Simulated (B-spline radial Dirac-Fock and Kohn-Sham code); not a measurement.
**Dipole and non-dipole photoemission parameters of Bk 5f7/2**

System: the free berkelium atom in the configuration [Rn] 5f9 7s2; threshold 7.65 eV (orbital energy of the model). Calculated with a radial B-spline solver, using Dirac-Hartree-Slater photoionisation with a Latter tail; cross sections with all multipoles, angular parameters from the dipole term and its interference with E2.

The run's input, task.json:

```json
{"items": [{
  "Z": 97,
  "q": 0,
  "cfg": [[1, 0, 2], [2, 0, 2], [2, 1, 6], [3, 0, 2], [3, 1, 6], [3, 2, 10], [4, 0, 2], [4, 1, 6], [4, 2, 10], [4, 3, 14], [5, 0, 2], [5, 1, 6], [5, 2, 10], [5, 3, 9], [6, 0, 2], [6, 1, 6], [7, 0, 2]],
  "A": 247,
  "rrms": 5.8153,
  "do": "xps",
  "hv": [62.6, 75.5, 79.9, 150, 163.0, 181.0, 300, 379.0, 400, 500.0, 567.0, 637.0, 701.0, 766.0, 800, 901.0, 1060.0, 1270.0, 1500.0, 1620.0, 2000, 2540.0, 2700.0, 2940.0, 2984.4, 4000, 7460.0, 9040.0, 9050.0, 15000],
  "edges": {"K": 131556.0, "L1": 25256.0, "L2": 24371.0, "L3": 19435.0, "M1": 6545.0, "M2": 6138.0, "M3": 4976.0, "M4": 4353.0, "M5": 4127.0, "N1": 1748.0, "N2": 1558.0, "N3": 1249.0, "N4": 955.0, "N5": 898.0, "N6": 511.0, "N7": 495.0, "O1": 399.0, "O2": 326.0, "O3": 237.0, "O4": 130.0, "O5": 117.0}
}]}
```

Command: `python xray2_run.py task.json out`

For linearly polarised light dσ/dΩ = σ/(4π) [1 + β P₂(cos θ) + (δ + γ cos²θ) sin θ cos φ], with θ from the polarisation vector and φ the angle between the beam and the projection of the electron momentum on the plane normal to the polarisation.

```
hν (eV)  σ (kb)       β       γ       δ
   62.6   10400   0.352   0.001   0.009
   75.5   10000   0.366   0.000   0.009
   79.9    9620   0.378   0.000   0.009
    150    1300   0.925  -0.043   0.008
    163     755   1.102  -0.070   0.009
    181     333   1.407  -0.137   0.016
    300    85.6  -0.600   0.032   0.026
    379     146   0.009   0.055  -0.001
    400     153   0.104   0.050  -0.003
    500     157   0.409   0.020  -0.006
    567     146   0.540   0.002  -0.005
    637     131   0.644  -0.013  -0.002
    701     116   0.719  -0.023   0.001
    766     103   0.781  -0.029   0.005
    800    96.2   0.809  -0.031   0.006
    901    78.8   0.879  -0.033   0.012
   1060    57.9   0.958  -0.024   0.021
   1270    39.4   1.026   0.005   0.032
   1500    26.7   1.071   0.049   0.043
   1620    22.1   1.086   0.076   0.048
   2000    12.7   1.112   0.169   0.065
   2540    6.50   1.117   0.310   0.087
   2700    5.43   1.114   0.352   0.093
   2940    4.20   1.108   0.414   0.102
 2984.4    4.02   1.107   0.426   0.104
   4000    1.59   1.066   0.670   0.142
   7460   0.179   0.914   1.281   0.269
   9040       ?       ?       ?       ?
   9050  0.0862   0.856   1.477   0.325
  15000  0.0115   0.697   1.948   0.522
```

Q: Give the values at 9040 eV.

A: σ = 0.0866 kb, β = 0.857, γ = 1.476, δ = 0.324.
